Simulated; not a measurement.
Reactions of CH7ClO2Si2, SMILES `O[SiH](O)C[SiH2]Cl`.

Computed with an electronic-structure code on PBE0-D4/def2-TZVP structures; ΔE is electronic, products minus reactants. CCSD(T)/CBS adds triple-zeta CCSD(T) − MP2 to the extrapolated MP2 energy (def2 sets, frozen cores). This one scheme is used for every species. Functionals use def2-TZVPP. B3LYP here is the variant with VWN-RPA as its local correlation; programs differ in this. For Ga, Ge outer-core shells are correlated without core-valence functions, which leaves a few kJ/mol of doubt a bond. Scalar relativity is left out up to krypton. One conformer a species, not always the lowest.

```tsv
reaction	PBE-D4 (kcal/mol)	B3LYP-D4 (kcal/mol)
`O[SiH](O)C[SiH2]Cl` + `CCO` → `CCO[SiH2]Cl` + `C[SiH](O)O`	-18.2	-21.3
`O[SiH](O)C[SiH2]Cl` + `FB(S)[SiH2][SiH3]` → `O[Si](O)(F)C[SiH2]Cl` + `[SiH3][SiH2]BS`	-8.9	-10.4
`O[SiH](O)C[SiH2]Cl` + `[F][Ga]([F])[Cl]` → `O[SiH](O)C[SiH](Cl)Cl` + `[F][GaH][F]`	-3.6	-2.9
`O[SiH](O)C[SiH2]Cl` + `BN` → `BN[SiH2]Cl` + `C[SiH](O)O`	-4.8	-6.6
`O[SiH](O)C[SiH2]Cl` + `N=C=O` → `O=C=N[SiH2]Cl` + `C[SiH](O)O`	-15.0	-17.8
`O[SiH](O)C[SiH2]Cl` + NH₃ → `N[SiH](O)O` + `C[SiH2]Cl`	-9.8	-11.4
`O[SiH](O)C[SiH2]Cl` + `C[O][GeH]([OH])[OH]` → `O[SiH](O)C[SiH](O)Cl` + `C[O][GeH2][OH]`	-15.9	-16.3
`O[SiH](O)C[SiH2]Cl` + `[NH2][GeH3]` → `O[SiH](O)[NH][GeH3]` + `C[SiH2]Cl`	-12.8	-14.9
```

(1) Give the CCSD(T)/CBS values in the same order. (Estimate.)

Largest T1 diagnostic: 0.018, for `N=C=O`.

Answers

(1) The calculation gave: -20.8, -12.0, -2.7, -7.2, -17.5, -11.5, -15.6, -15.3 kcal/mol.

Wall-clock times of runs on species here (4 to 14 atoms): PBE-D4/def2-TZVPP single point (22 runs), 0.65 to 14 s each on 2 to 4 threads, plus one NVIDIA H100 GPU for 5 of the runs; PBE0-D4/def2-TZVP vibrational analysis (16 runs), 7.5 s to 5.1 min each on 2 to 4 threads. They ran on various AMD EPYC and Arm Neoverse processors (where recorded). Some hosts and some GPUs were shared with other jobs. The program was a development build.
